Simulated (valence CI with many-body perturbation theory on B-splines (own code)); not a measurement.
# Cm⁶⁵⁺ in brief

Method: valence CI with perturbative core correlation (CI+MBPT): three valence electrons over a frozen Dirac-Fock core [Ar] 3d10, radial functions for each j: 11 s, 11 p, 10 d, 8 f, 5 g, 2 h, with the one-electron correlation potential Σ1 (screened to all orders), the two-electron term Σ2, the three-electron term Σ3, Breit, model QED; selected single and double excitations, second order for the rest, scaled by the run's own slope (own B-spline code, finite nucleus).

The last digits are not significant, and no measured levels were compared; by estimate large intervals hold to a few tenths of a per cent, small ones and those within an open d or f shell to about a per cent.

Levels are named by their leading jj configuration (3d3/2^4 stands for four electrons in 3d with j = 3/2), which in mixed levels can hold well under half, so a name can repeat and another be missing.

Rates and lifetimes use the calculated energies. Strong lines usually hold to 10 to 20 %, long lifetimes can be off by a factor of two.

(1) What is the ground level?

(2) Among levels below 1855.3 eV, which E1 lines absorb most strongly from the ground level?

(3) How well does LS coupling describe the low levels?

(4) Name the longest-lived excited levels whose lifetime is computed, and their main decay.

(5) What is the ionisation energy?

Answers

(1) (4s^2 4p1/2) J=1/2, composition 100 % 4s²4p ²P°, g = 0.651.

(2) to (4s^2 4d3/2) J=3/2 at 1.928 nm, f = 1.02; to (4s 4p1/2 4p3/2) J=3/2 at 2.183 nm, f = 0.534; to (4s 4p1/2 4p3/2) J=1/2 at 2.174 nm, f = 0.466.

(3) Among the lowest 20 levels the leading LS term, summed over configurations, holds 63 % on average. For single configurations the figures are 62 % in LS and 98 % in jj coupling. Terms mix most in the J = 3/2 level at 804.6 eV, where the leading one holds 32 %.

(4) (4s 4p3/2 4d5/2) J=9/2 at 1245.9 eV lives 2.80 ns, mostly by M1 to (4s 4p1/2 4d5/2) J=7/2; (4s^2 4p3/2) J=3/2 at 399.1 eV lives 1.22 ns, mostly by E1 to (4s 4p1/2^2) J=1/2.

(5) 4884.1 eV; NIST lists 4880 ± 30 eV (theoretical).

Time and hardware: the calculation behind this took 1.9 min of wall time on one thread of Arm Neoverse V1. The host was shared, so the time is rough.
